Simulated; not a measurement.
# Relative stability

The two ends of one reaction step of C₂H₉FSi, singlet (PBE0-D4/def2-TZVP).

A:

```json
{"atom": "Si1", "x (Å)": "-0.0877", "y (Å)": "0.4035", "z (Å)": "0.6853"}
{"atom": "F2", "x (Å)": "2.4437", "y (Å)": "-0.7172", "z (Å)": "-1.2174"}
{"atom": "C3", "x (Å)": "-0.6042", "y (Å)": "-1.3890", "z (Å)": "0.6987"}
{"atom": "C4", "x (Å)": "-0.5758", "y (Å)": "1.2818", "z (Å)": "-0.8864"}
{"atom": "H5", "x (Å)": "-0.6143", "y (Å)": "1.1183", "z (Å)": "1.8802"}
{"atom": "H6", "x (Å)": "2.1973", "y (Å)": "-0.2698", "z (Å)": "-0.4394"}
{"atom": "H7", "x (Å)": "1.4122", "y (Å)": "0.4694", "z (Å)": "0.8233"}
{"atom": "H8", "x (Å)": "-1.6905", "y (Å)": "-1.4777", "z (Å)": "0.6181"}
{"atom": "H9", "x (Å)": "-0.1546", "y (Å)": "-1.9217", "z (Å)": "-0.1427"}
{"atom": "H10", "x (Å)": "-0.2920", "y (Å)": "-1.8829", "z (Å)": "1.6213"}
{"atom": "H11", "x (Å)": "-0.1263", "y (Å)": "0.7909", "z (Å)": "-1.7529"}
{"atom": "H12", "x (Å)": "-0.2466", "y (Å)": "2.3231", "z (Å)": "-0.8753"}
{"atom": "H13", "x (Å)": "-1.6613", "y (Å)": "1.2714", "z (Å)": "-1.0126"}
```

B:

Si1  (-0.124, 0.072, 0.117)
F2  (1.433, -0.146, -0.230)
C3  (-0.909, -1.598, 0.321)
C4  (-0.888, 1.062, -1.255)
H5  (-0.167, 0.830, 1.396)
H6  (3.297, 0.753, 1.327)
H7  (3.741, 1.055, 1.846)
H8  (-1.962, -1.494, 0.598)
H9  (-0.857, -2.174, -0.606)
H10  (-0.410, -2.171, 1.107)
H11  (-0.836, 0.524, -2.205)
H12  (-0.377, 2.020, -1.377)
H13  (-1.940, 1.267, -1.038)
(Å)

Basis: def2-TZVPP; cores frozen in the correlated methods. B3LYP uses VWN-RPA correlation.

Problem. Which structure is lower at CCSD(T), and by how much? (To be estimated.)

Solution. By the calculation: B, by 112.8 kJ/mol (electronic energy, against the other). By their contacts, A is a complex of C₂H₈Si (C[SiH2]C) + HF and B is a complex of C₂H₇FSi (C[SiH](C)F) + H₂.

All methods give the same order:

| method | E(B) − E(A) (kJ/mol) |
| --- | --- |
| SPW92 | -94.1 |
| PBE-D4 | -102.0 |
| BLYP-D4 | -114.5 |
| r2SCAN-D4 | -117.1 |
| B97M-V | -117.1 |
| PBE0-D4 | -104.0 |
| B3LYP-D4 | -115.0 |
| r2SCAN0-D4 | -115.1 |
| BHLYP-D4 | -118.7 |
| CAM-B3LYP-D4 | -117.0 |
| wB97X-V | -114.1 |
| wB97M-V | -115.3 |
| B2PLYP | -117.5 |
| PBE-QIDH | -110.6 |
| RPA on PBE | -113.8 |
| HF | -126.5 |
| MP2 | -116.6 |
| CCSD | -113.6 |
| CCSD(T) | -112.8 |

The T1 diagnostic stays at or below 0.010.

For scale, one of the runs: CCSD(T)/def2-TZVPP, 261 basis functions, launched by `dft run in.yaml --threads 4 --pin off --events-out ev --progress --plain --max-ram 9574MiB`. Hardware: 4 CPU threads of an AMD EPYC, shared host. Wall time 4 min; peak host memory 6.2 GiB.
